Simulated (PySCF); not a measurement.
PySCF job for C4H7FSi, SMILES C=C/C=C\[SiH2]F, B3LYP/def2-TZVP. Coordinates come from a B3LYP-D3(BJ)/def2-SVP optimisation. The structure was generated by enumeration; whether it is a known compound was not checked. The values are those of a single conformer.

```python
import numpy as np
from pyscf import gto, scf, dft, lo
from pyscf.data import radii
from pyscf.prop.polarizability import rks as pol

mol = gto.M(
    atom='''
    C    -0.38173283    3.28411011    0.00000000
    C    -0.34368532    1.94167305    0.00000000
    C     0.88750030    1.16190053    0.00000000
    C     0.95417579   -0.18721292   -0.00000000
    Si   -0.49104500   -1.36383445   -0.00000000
    F     0.13023030   -2.87323082   -0.00000000
    H     0.53914874    3.87592013    0.00000000
    H    -1.32693806    3.83174210    0.00000000
    H    -1.29127841    1.38784889    0.00000000
    H     1.81566700    1.74840836    0.00000000
    H     1.94994124   -0.64837912   -0.00000000
    H    -1.34076544   -1.22280270    1.21499693
    H    -1.34076544   -1.22280270   -1.21499693
    ''',
    basis='def2-TZVP',
    charge=0,
    spin=0,
    symmetry=True,
    max_memory=1600,
    verbose=4,
)
mf = dft.RKS(mol, xc='b3lyp').density_fit(auxbasis='def2-universal-jkfit')
mf.grids.level = 3
mf.conv_tol = 1e-10
mf.max_cycle = 100
mf.kernel()
mf.analyze()

# [left out here: the lines that compute and print the populations, bond orders and multipoles]
```

Program output:

```
PySCF version 2.14.0

[INPUT] verbose = 4
[INPUT] num. atoms = 13
[INPUT] num. electrons = 54
[INPUT] charge = 0
[INPUT] spin (= nelec alpha-beta = 2S) = 0
[INPUT] symmetry True subgroup None
[INPUT] Mole.unit = angstrom
[INPUT] Symbol           X                Y                Z      unit          X                Y                Z       unit  Magmom
[INPUT]  1 C     -0.381732830000   3.284110110000   0.000000000000 AA   -0.721370501455   6.206068670815   0.000000000000 Bohr   0.0
[INPUT]  2 C     -0.343685320000   1.941673050000   0.000000000000 AA   -0.649471127834   3.669230287949   0.000000000000 Bohr   0.0
[INPUT]  3 C      0.887500300000   1.161900530000   0.000000000000 AA    1.677132502469   2.195673785687   0.000000000000 Bohr   0.0
[INPUT]  4 C      0.954175790000  -0.187212920000   0.000000000000 AA    1.803130917791  -0.353781145780   0.000000000000 Bohr   0.0
[INPUT]  5 Si    -0.491045000000  -1.363834450000   0.000000000000 AA   -0.927940564837  -2.577273589747   0.000000000000 Bohr   0.0
[INPUT]  6 F      0.130230300000  -2.873230820000   0.000000000000 AA    0.246099600120  -5.429619342459   0.000000000000 Bohr   0.0
[INPUT]  7 H      0.539148740000   3.875920130000   0.000000000000 AA    1.018843459004   7.324427526389   0.000000000000 Bohr   0.0
[INPUT]  8 H     -1.326938060000   3.831742100000   0.000000000000 AA   -2.507549517662   7.240943148966   0.000000000000 Bohr   0.0
[INPUT]  9 H     -1.291278410000   1.387848890000   0.000000000000 AA   -2.440162545464   2.622654304382   0.000000000000 Bohr   0.0
[INPUT] 10 H      1.815667000000   1.748408360000   0.000000000000 AA    3.431113363411   3.304012954300   0.000000000000 Bohr   0.0
[INPUT] 11 H      1.949941240000  -0.648379120000   0.000000000000 AA    3.684854902595  -1.225258961687   0.000000000000 Bohr   0.0
[INPUT] 12 H     -1.340765440000  -1.222802700000   1.214996930000 AA   -2.533679478882  -2.310762207379   2.296011439887 Bohr   0.0
[...]
MO #230 (A' #157), energy= 22.0565232526545 occ= 0
MO #231 (A' #158), energy= 22.2092623529528 occ= 0
MO #232 (A' #159), energy= 22.5522069425245 occ= 0
MO #233 (A' #160), energy= 22.7185752354247 occ= 0
MO #234 (A' #161), energy= 56.8782564171761 occ= 0
 ** Mulliken pop on meta-lowdin orthogonal AOs  **
 ** Mulliken pop  **
pop of  0 C 1s            1.99989
pop of  0 C 2s            1.02719
pop of  0 C 3s            0.00388
pop of  0 C 4s            0.00047
pop of  0 C 5s            0.00006
pop of  0 C 2px           1.11729
pop of  0 C 2py           1.07301
pop of  0 C 2pz           0.98750
pop of  0 C 3px           0.00413
pop of  0 C 3py           0.00595
pop of  0 C 3pz           0.00452
pop of  0 C 4px           0.00020
pop of  0 C 4py           0.00106
pop of  0 C 4pz           0.00074
pop of  0 C 3dxy          0.00096
pop of  0 C 3dyz          0.00057
pop of  0 C 3dz^2         0.00221
pop of  0 C 3dxz          0.00004
pop of  0 C 3dx2-y2       0.00242
pop of  0 C 4dxy          0.00066
pop of  0 C 4dyz          0.00009
pop of  0 C 4dz^2         0.00003
pop of  0 C 4dxz          0.00001
pop of  0 C 4dx2-y2       0.00004
pop of  0 C 4f-3          0.00122
pop of  0 C 4f-2          0.00001
pop of  0 C 4f-1          0.00047
pop of  0 C 4f+0          0.00020
pop of  0 C 4f+1          0.00045
pop of  0 C 4f+2          0.00000
pop of  0 C 4f+3          0.00010
pop of  1 C 1s            1.99989
pop of  1 C 2s            0.98004
pop of  1 C 3s            0.00412
pop of  1 C 4s            0.00030
pop of  1 C 5s            0.00008
pop of  1 C 2px           1.04823
pop of  1 C 2py           1.05886
pop of  1 C 2pz           0.98447
pop of  1 C 3px           0.00446
pop of  1 C 3py           0.00463
pop of  1 C 3pz           0.00143
pop of  1 C 4px           0.00049
pop of  1 C 4py           0.00107
pop of  1 C 4pz           0.00030
pop of  1 C 3dxy          0.00112
pop of  1 C 3dyz          0.00113
pop of  1 C 3dz^2         0.00217
pop of  1 C 3dxz          0.00022
pop of  1 C 3dx2-y2       0.00151
pop of  1 C 4dxy          0.00058
pop of  1 C 4dyz          0.00003
pop of  1 C 4dz^2         0.00006
pop of  1 C 4dxz          0.00002
pop of  1 C 4dx2-y2       0.00048
pop of  1 C 4f-3          0.00121
pop of  1 C 4f-2          0.00001
pop of  1 C 4f-1          0.00056
pop of  1 C 4f+0          0.00027
pop of  1 C 4f+1          0.00044
pop of  1 C 4f+2          0.00006
pop of  1 C 4f+3          0.00017
pop of  2 C 1s            1.99989
pop of  2 C 2s            0.98431
pop of  2 C 3s            0.00389
pop of  2 C 4s            0.00042
pop of  2 C 5s            0.00008
pop of  2 C 2px           1.05267
pop of  2 C 2py           1.05833
pop of  2 C 2pz           0.94519
pop of  2 C 3px           0.00398
pop of  2 C 3py           0.00482
pop of  2 C 3pz           0.00123
pop of  2 C 4px           0.00054
pop of  2 C 4py           0.00099
pop of  2 C 4pz           0.00029
pop of  2 C 3dxy          0.00111
pop of  2 C 3dyz          0.00118
pop of  2 C 3dz^2         0.00209
pop of  2 C 3dxz          0.00022
pop of  2 C 3dx2-y2       0.00161
pop of  2 C 4dxy          0.00057
pop of  2 C 4dyz          0.00002
pop of  2 C 4dz^2         0.00005
pop of  2 C 4dxz          0.00003
pop of  2 C 4dx2-y2       0.00047
pop of  2 C 4f-3          0.00115
pop of  2 C 4f-2          0.00001
pop of  2 C 4f-1          0.00054
pop of  2 C 4f+0          0.00023
pop of  2 C 4f+1          0.00043
pop of  2 C 4f+2          0.00007
pop of  2 C 4f+3          0.00019
pop of  3 C 1s            1.99989
pop of  3 C 2s            1.06836
pop of  3 C 3s            0.00307
pop of  3 C 4s            0.00188
pop of  3 C 5s            0.00021
pop of  3 C 2px           1.16810
pop of  3 C 2py           1.10417
pop of  3 C 2pz           1.02281
pop of  3 C 3px           0.00295
pop of  3 C 3py           0.00385
pop of  3 C 3pz           0.00585
pop of  3 C 4px           0.00058
pop of  3 C 4py           0.00138
pop of  3 C 4pz           0.00047
pop of  3 C 3dxy          0.00162
pop of  3 C 3dyz          0.00028
pop of  3 C 3dz^2         0.00253
pop of  3 C 3dxz          0.00027
pop of  3 C 3dx2-y2       0.00166
pop of  3 C 4dxy          0.00061
pop of  3 C 4dyz          0.00029
pop of  3 C 4dz^2         0.00014
pop of  3 C 4dxz          0.00011
pop of  3 C 4dx2-y2       0.00052
pop of  3 C 4f-3          0.00114
pop of  3 C 4f-2          0.00003
pop of  3 C 4f-1          0.00058
pop of  3 C 4f+0          0.00031
pop of  3 C 4f+1          0.00052
pop of  3 C 4f+2          0.00003
pop of  3 C 4f+3          0.00026
pop of  4 Si 1s           1.99999
pop of  4 Si 2s           1.99964
pop of  4 Si 3s           0.99786
pop of  4 Si 4s           0.00601
pop of  4 Si 5s           0.00037
pop of  4 Si 2px          1.99986
pop of  4 Si 2py          1.99985
pop of  4 Si 2pz          1.99986
pop of  4 Si 3px          0.69642
pop of  4 Si 3py          0.40913
pop of  4 Si 3pz          0.83467
pop of  4 Si 4px          0.01142
pop of  4 Si 4py          0.01108
pop of  4 Si 4pz          0.01206
pop of  4 Si 5px          0.00116
pop of  4 Si 5py          0.00220
pop of  4 Si 5pz          0.00053
pop of  4 Si 6px          0.00012
pop of  4 Si 6py          0.00017
pop of  4 Si 6pz          0.00007
pop of  4 Si 3dxy         0.01048
pop of  4 Si 3dyz         0.01173
pop of  4 Si 3dz^2        0.00541
pop of  4 Si 3dxz         0.01221
pop of  4 Si 3dx2-y2      0.00587
pop of  4 Si 4dxy         0.00282
pop of  4 Si 4dyz         0.00062
pop of  4 Si 4dz^2        0.00216
pop of  4 Si 4dxz         0.00295
pop of  4 Si 4dx2-y2      0.00356
pop of  4 Si 4f-3         0.00068
pop of  4 Si 4f-2         0.00030
pop of  4 Si 4f-1         0.00018
pop of  4 Si 4f+0         0.00029
pop of  4 Si 4f+1         0.00117
pop of  4 Si 4f+2         0.00008
pop of  4 Si 4f+3         0.00073
pop of  5 F 1s            1.99996
pop of  5 F 2s            1.84563
pop of  5 F 3s            0.00136
pop of  5 F 4s            0.00051
pop of  5 F 5s            0.00004
pop of  5 F 2px           1.91008
pop of  5 F 2py           1.80367
pop of  5 F 2pz           1.93416
pop of  5 F 3px           0.00233
pop of  5 F 3py           0.00088
pop of  5 F 3pz           0.00284
pop of  5 F 4px           0.00028
pop of  5 F 4py           0.00082
pop of  5 F 4pz           0.00013
pop of  5 F 3dxy          0.00247
pop of  5 F 3dyz          0.00150
pop of  5 F 3dz^2         0.00110
pop of  5 F 3dxz          0.00025
pop of  5 F 3dx2-y2       0.00251
pop of  5 F 4dxy          0.00042
pop of  5 F 4dyz          0.00023
pop of  5 F 4dz^2         0.00020
pop of  5 F 4dxz          0.00004
pop of  5 F 4dx2-y2       0.00042
pop of  5 F 4f-3          0.00006
pop of  5 F 4f-2          0.00002
pop of  5 F 4f-1          0.00005
pop of  5 F 4f+0          0.00002
pop of  5 F 4f+1          0.00001
pop of  5 F 4f+2          0.00002
pop of  5 F 4f+3          0.00009
pop of  6 H 1s            0.87271
pop of  6 H 2s            0.00496
pop of  6 H 3s            0.00265
pop of  6 H 2px           0.00055
pop of  6 H 2py           0.00030
pop of  6 H 2pz           0.00021
pop of  7 H 1s            0.86513
pop of  7 H 2s            0.00525
pop of  7 H 3s            0.00273
pop of  7 H 2px           0.00059
pop of  7 H 2py           0.00024
pop of  7 H 2pz           0.00022
pop of  8 H 1s            0.88216
pop of  8 H 2s            0.00482
pop of  8 H 3s            0.00245
pop of  8 H 2px           0.00073
pop of  8 H 2py           0.00016
pop of  8 H 2pz           0.00017
pop of  9 H 1s            0.87870
pop of  9 H 2s            0.00507
pop of  9 H 3s            0.00275
pop of  9 H 2px           0.00065
pop of  9 H 2py           0.00025
pop of  9 H 2pz           0.00013
pop of  10 H 1s           0.86062
pop of  10 H 2s           0.00488
pop of  10 H 3s           0.00266
pop of  10 H 2px          0.00057
pop of  10 H 2py          0.00017
pop of  10 H 2pz          0.00022
pop of  11 H 1s           1.11387
pop of  11 H 2s           0.00340
pop of  11 H 3s           0.00113
pop of  11 H 2px          0.00139
pop of  11 H 2py          0.00022
pop of  11 H 2pz          0.00331
pop of  12 H 1s           1.11387
pop of  12 H 2s           0.00340
pop of  12 H 3s           0.00113
pop of  12 H 2px          0.00139
pop of  12 H 2py          0.00022
pop of  12 H 2pz          0.00331
 [note: PySCF takes these on meta-Lowdin orbitals]
 ** Mulliken atomic charges  **
charge of    0C =     -0.23536
charge of    1C =     -0.09841
charge of    2C =     -0.06658
charge of    3C =     -0.39448
charge of    4Si =      0.95629
charge of    5F =     -0.51210
charge of    6H =      0.11861
charge of    7H =      0.12583
charge of    8H =      0.10951
charge of    9H =      0.11246
charge of   10H =      0.13087
charge of   11H =     -0.12332
charge of   12H =     -0.12332
Dipole moment(X, Y, Z, Debye): -0.04261,  2.34467,  0.00000
Mulliken charges [-0.2635 -0.0492 -0.0909 -0.2653  0.5575 -0.3425  0.1168  0.1257  0.1063
  0.1093  0.1251 -0.0646 -0.0646] spin [0. 0. 0. 0. 0. 0. 0. 0. 0. 0. 0. 0. 0.]
lowdin charges [-0.1782 -0.1881 -0.1627 -0.2785  0.2367 -0.0295  0.1255  0.1252  0.1479
  0.1467  0.1465 -0.0456 -0.0456] spin [0. 0. 0. 0. 0. 0. 0. 0. 0. 0. 0. 0. 0.]
meta_lowdin charges [-0.2354 -0.0984 -0.0666 -0.3945  0.9563 -0.5121  0.1186  0.1258  0.1095
  0.1125  0.1309 -0.1233 -0.1233] spin [0. 0. 0. 0. 0. 0. 0. 0. 0. 0. 0. 0. 0.]
IAO charges [-0.2897 -0.1311 -0.0991 -0.4778  1.1183 -0.5454  0.1473  0.1555  0.1377
  0.1419  0.1612 -0.1592 -0.1592] spin [0. 0. 0. 0. 0. 0. 0. 0. 0. 0. 0. 0. 0.]
bond order C1-C2: Mayer 1.807, Wiberg (Lowdin) 2.092
bond order C1-C3: Mayer 0.025, Wiberg (Lowdin) 0.252
bond order C2-C3: Mayer 1.071, Wiberg (Lowdin) 1.311
bond order C1-C4: Mayer 0.114, Wiberg (Lowdin) 0.101
bond order C2-C4: Mayer -0.001, Wiberg (Lowdin) 0.234
bond order C3-C4: Mayer 1.770, Wiberg (Lowdin) 1.990
bond order C3-Si5: Mayer 0.057, Wiberg (Lowdin) 0.236
bond order C4-Si5: Mayer 0.988, Wiberg (Lowdin) 1.131
bond order Si5-F6: Mayer 1.041, Wiberg (Lowdin) 1.673
bond order C1-H7: Mayer 0.963, Wiberg (Lowdin) 0.888
bond order C2-H7: Mayer -0.004, Wiberg (Lowdin) 0.112
bond order C1-H8: Mayer 0.966, Wiberg (Lowdin) 0.896
bond order C2-H8: Mayer 0.000, Wiberg (Lowdin) 0.115
bond order C1-H9: Mayer 0.007, Wiberg (Lowdin) 0.109
bond order C2-H9: Mayer 0.945, Wiberg (Lowdin) 0.810
bond order C3-H10: Mayer 0.939, Wiberg (Lowdin) 0.817
bond order C4-H10: Mayer 0.014, Wiberg (Lowdin) 0.107
bond order C3-H11: Mayer -0.007, Wiberg (Lowdin) 0.116
bond order C4-H11: Mayer 0.940, Wiberg (Lowdin) 0.832
bond order Si5-H12: Mayer 0.930, Wiberg (Lowdin) 0.933
bond order Si5-H13: Mayer 0.930, Wiberg (Lowdin) 0.933
dipole / D [-0.0426  2.3447  0.    ] traceless quadrupole (Buckingham) / D A [[ 5.6715  0.8806 -0.    ]
 [ 0.8806 -2.4068 -0.    ]
 [-0.     -0.     -3.2647]]
ESP charges [-0.4999  0.0761 -0.2191 -0.2802  0.5874 -0.2906  0.207   0.1988  0.1054
  0.1688  0.1583 -0.1059 -0.1059]
Isotropic polarizability 78.6511073813
Polarizability anisotropy 60.2614144971
```

Self-consistency was reached. Polarizabilities are in bohr³. The printed anisotropy is formed from the diagonal elements of the tensor only; it leaves out the xy element (−4.14 bohr³) and so lies slightly below the rotation-invariant value.
